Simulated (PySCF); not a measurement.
Here is a job for PySCF.
```python
from pyscf import gto, scf, dft

mol = gto.Mole()
mol.atom = '''
    F    -1.06087952   -0.20191152    0.01085310
    C     0.00896710    0.41830379    0.00407510
    F     1.05125768   -0.24693495   -0.01522574
    H     0.03279394    1.52979547    0.01490321
'''
mol.basis = 'def2-svp'
mol.charge = 1
mol.verbose = 4
mol.build()

mf = dft.RKS(mol)
mf.xc = 'm062x'
mf = mf.density_fit(auxbasis='def2-universal-jkfit')
mf.kernel()
```

Problem. Give the HOMO-LUMO gap at the level PySCF with DF-M062X/def2-SVP.

Solution. 13.42 eV

Problem. What nuclear repulsion energy does DF-M062X/def2-SVP give?

Solution. 74.0088 Eh

Problem. What number of basis functions does DF-M062X/def2-SVP give?

Solution. 47

Problem. What Mulliken (on the basis functions themselves) charges in atom order does DF-M062X/def2-SVP give?

Solution. F1 0.07, C2 0.64, F3 0.07, H4 0.23
